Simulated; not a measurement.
Two isomers of C2H9FSi2: A = `CC[SiH2][SiH2]F`, B = `C[SiH2][SiH](C)F`.

Gas-phase electronic energies from the program, PBE0-D4/def2-TZVP geometries. CBS: MP2 limit from def2 TZ/QZ plus the TZ coupled-cluster correction, frozen cores. DFT in def2-TZVPP. B3LYP here is the variant with VWN-RPA as its local correlation; programs differ in this. One conformer a species, not always the lowest.

A:

Z-matrix (Å, degrees):
```
C
C 1 1.526
H 1 1.093 2 111.4
H 1 1.093 2 111.4 3 119.8
H 1 1.093 2 111.4 3 -120.1
Si 2 1.881 1 113.4 3 -60.1
H 2 1.095 1 110.5 3 61.5
H 2 1.095 1 110.5 3 178.6
Si 6 2.344 2 112.1 1 -179.4
H 6 1.491 2 110.3 1 -57.5
H 6 1.493 2 110.5 1 61.2
F 9 1.610 6 109.5 2 57.4
H 9 1.489 6 111.6 2 -61.1
H 9 1.487 6 112.4 2 176.8
```

B:

Z-matrix (Å, degrees):
```
C
Si 1 1.876
H 1 1.092 2 110.9
H 1 1.092 2 110.5 3 120.1
H 1 1.092 2 110.7 3 -120.2
Si 2 2.346 1 112.0 3 -179.5
H 2 1.493 1 110.4 3 60.5
H 2 1.492 1 110.4 3 -57.7
F 6 1.614 2 108.2 1 55.5
C 6 1.861 2 113.4 1 176.0
H 6 1.492 2 110.5 1 -60.4
H 10 1.093 6 110.8 2 -178.1
H 10 1.092 6 111.3 2 -57.3
H 10 1.094 6 110.0 2 62.4
```

Which is lower in electronic energy at CCSD(T)/CBS, and by how much? (An estimate is asked.)

Computed: B, by 59.7 kJ/mol.

Give E(B) − E(A) in kJ/mol with PBE0-D4, HF/def2-TZVPP, CCSD/def2-TZVPP, B2PLYP, CCSD(T)/def2-TZVPP, r2SCAN-D4, B3LYP. (An estimate is asked.)

Computed: PBE0-D4 -61.2, HF/def2-TZVPP -55.1, CCSD/def2-TZVPP -57.8, B2PLYP -60.0, CCSD(T)/def2-TZVPP -58.2, r2SCAN-D4 -64.9, B3LYP -59.9. None reverses the order clearly.

Largest T1 diagnostic: 0.011.

In def2-TZVPP, CCSD(T) changes the Hartree–Fock value by −3.1 kJ/mol (the triples alone add −0.4 kJ/mol) and MP2 changes it by −5.0 kJ/mol.

Wall-clock times of runs on species here (14 atoms): PBE0-D4/def2-TZVPP single point (2 runs), 1.9 to 4.4 s each; r2SCAN-D4/def2-TZVPP single point (2 runs), 2.5 to 6.5 s each; PBE0-D4/def2-TZVP relaxation (2 runs), 13 to 45 s each; PBE0-D4/def2-TZVP vibrational analysis, 1.8 min; CCSD(T)/def2-TZVPP single point (2 runs), 4.3 to 15 min each. They ran on 4 threads of AMD EPYC 9R45 or Arm Neoverse V1. The hosts were shared with other jobs. The program was a development build.
